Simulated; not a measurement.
Values are calculated unless marked as measured or tabulated.
All-electron atom: U61+ in [Ar] 3d10 4s2 4p1 (the NIST ground configuration). Code: a radial shooting solver on a logarithmic mesh with Libxc functionals. Model: Dirac Kohn-Sham, BLYP, spin-unpolarised, spherical densities, finite nucleus; open shells fill j = l - 1/2 first; Fermi nuclear charge, rms radius 5.8571 fm.

Spin-orbit splittings of the eigenvalues, e(l+1/2) - e(l-1/2), with zeta = 2 splitting/(2l+1) and mean radii in bohr:

2p: occ. 6; splitting (eV) 3845; zeta (eV) 2563; <r> j=l-1/2 0.04566; <r> j=l+1/2 0.05583
3p: occ. 6; splitting (eV) 924.7; zeta (eV) 616.5; <r> j=l-1/2 0.1355; <r> j=l+1/2 0.1526
3d: occ. 10; splitting (eV) 191.2; zeta (eV) 76.48; <r> j=l-1/2 0.1311; <r> j=l+1/2 0.1362
4p: occ. 1; splitting (eV) 324.0; zeta (eV) 216.0; <r> j=l-1/2 0.2801; <r> j=l+1/2 0.3040

The calculation behind this took 0.08 s (wall time) on one thread (processor not recorded).
